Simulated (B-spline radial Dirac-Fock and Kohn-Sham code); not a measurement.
The computed values come from a radial atomic solver: Dirac-Fock energy differences between relaxed states, corrected for Breit and QED terms. Correlation energy is missing from these numbers.

**Question.** Identify the element and charge state from the binding energies below (tabulated ground configuration; the least bound level is included).

| level | binding energy (eV) |
| --- | --- |
| 3s | 10719.7 |
| 3p1/2 | 10282.4 |
| 3p3/2 | 8722.3 |
| 3d3/2 | 8066.8 |
| 4p1/2 | 4614.7 |
| 4p3/2 | 4110.7 |
| 4d | 3747.5 |

**Answer.** No⁵⁷⁺: Z = 102 with 45 electrons, [Kr] 4d9.

**Question.** Identify the element and charge state from the binding energies below (tabulated ground configuration; the least bound level is included).

```tsv
level	binding energy (eV)
L1	22959.4
L2	22176.9
M1	7595.2
M4	5903.4
M5	5739.7
N1	3444.4
N4,5	2760.3
```

**Answer.** Th⁴⁹⁺: Z = 90 with 41 electrons, [Kr] 4d5.
